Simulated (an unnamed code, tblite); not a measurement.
Removing and adding an electron: Au(CO)Me (C2H3AuO). Charge 0, multiplicity 1. Geometry: PBE0-D4/def2-SVP. The unnamed code, gas phase; energy differences of separate SCF runs; the oxidised species was run as a doublet alone; the reduced species was run as a doublet alone.

Cartesian coordinates in Å:
```
Au 0.583 -0.109 -0.165
C 2.446 -0.457 -0.683
O 3.519 -0.657 -0.979
C -1.356 0.253 0.378
H -1.983 -0.641 0.224
H -1.787 1.075 -0.218
H -1.422 0.535 1.441
```

In the def2 sets Au takes a core potential; there is no spin–orbit coupling. The xTB rows come from tblite. HOMO above LUMO, or a gap near zero within one spin, warns that the state may not be the lowest or that an electron is smeared out.

```csv
level,−HOMO (eV),vertical IE (eV),−LUMO (eV),vertical EA (eV),HOMO–LUMO gap (eV),IE − EA (eV),remarks
GFN1-xTB,10.64,14.39,8.72,5.07,1.92,9.32,–
GFN2-xTB,9.87,13.38,8.57,4.31,1.30,9.07,–
PBE-D4/def2-TZVP,6.44,9.56,2.81,–,3.62,–,–
PBE-D4/def2-TZVPD,6.45,–,2.86,-0.04,3.59,–,"HOMO above zero (-1 doublet), gap within one spin near zero (-1 doublet)"
r2SCAN-D4/def2-TZVP,6.62,9.53,2.63,–,3.99,–,–
r2SCAN-D4/def2-TZVPD,6.63,–,2.67,-0.02,3.95,–,HOMO above zero (-1 doublet)
PBE0-D4/def2-TZVP,7.41,9.47,1.88,–,5.52,–,–
PBE0-D4/def2-TZVPD,7.42,–,1.92,-0.01,5.50,–,HOMO above zero (-1 doublet)
```

   A HOMO above zero means that the electron is unbound at that level or that self-interaction error raises the level; the energy of removing that electron tells which. Raw xTB energy differences between charge states are shifted by several eV; the methods need an empirical correction for them. A negative affinity means that the extra electron isn't bound; its size then hangs on the basis.

Run times (inputs of 7 atoms), wall time on Arm Neoverse V2: r2SCAN-D4/def2-TZVPD single point in the unnamed code (2 runs), 2.6 to 72 s each on 4 threads. The hosts were shared, so the times are rough. The unnamed code was a development build.
